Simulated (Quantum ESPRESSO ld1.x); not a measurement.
The numbers below are computed, except where a source is named.
Ra II, configuration [Rn] 7s1. Code: ld1.x of Quantum ESPRESSO 7.5. Model: scalar-relativistic Kohn-Sham, LDA (Slater exchange, VWN5 correlation), spin-polarised, spherical densities, point nucleus; open shells are filled with parallel spins first. Some entries of the table are withheld. Estimate them.

orbital  occ.  eigenvalue (hartree)  r(max) (bohr)
1s up       1              -3828.21       0.008778
1s down     1              -3828.21       0.008778
2s up       1              -703.756        0.05165
2s down     1              -703.756        0.05165
2p up       3              -592.959        0.04365
2p down     3              -592.958        0.04365
3s up       1              -174.716         0.1459
3s down     1              -174.716         0.1459
3p up       3              -143.609         0.1476
3p down     3              -143.609         0.1476
3d up       5              -114.791         0.1204
3d down     5              -114.791         0.1204
4s up       1              -42.9927         0.3259
4s down     1              -42.9925         0.3259
4p up       3              -32.8176         0.3465
4p down     3              -32.8173         0.3465
4d up       5              -21.9704         0.3504
4d down     5              -21.9701         0.3504
4f up       7              -10.2378         0.3076
4f down     7              -10.2375         0.3076
5s up       1              -9.12637         0.6879
5s down     1              -9.12585         0.6879
5p up       3              -6.07793         0.7648
5p down     3              -6.07727         0.7648
5d up       5              -2.75750         0.8817
5d down     5              -2.75650         0.8816
6s up       1              -1.50456          1.513
6s down     1              -1.50252          1.513
6p up       3              -0.82375            (1)
6p down     3              -0.81903            (2)
7s up       1                   (3)          3.801
7s down     0                   (4)          3.781
6d up       0              -0.23933            (5)
6d down     0              -0.22220            (6)
7p up       0              -0.18220          4.963
7p down     0              -0.16529          5.090

Answer. 
(1) 6p up r(max) (bohr): 1.830
(2) 6p down r(max) (bohr): 1.827
(3) 7s up eigenvalue (hartree): -0.30108
(4) 7s down eigenvalue (hartree): -0.27928
(5) 6d up r(max) (bohr): 2.872
(6) 6d down r(max) (bohr): 2.804

The run behind this took 2 s of wall time on one thread (processor not recorded).
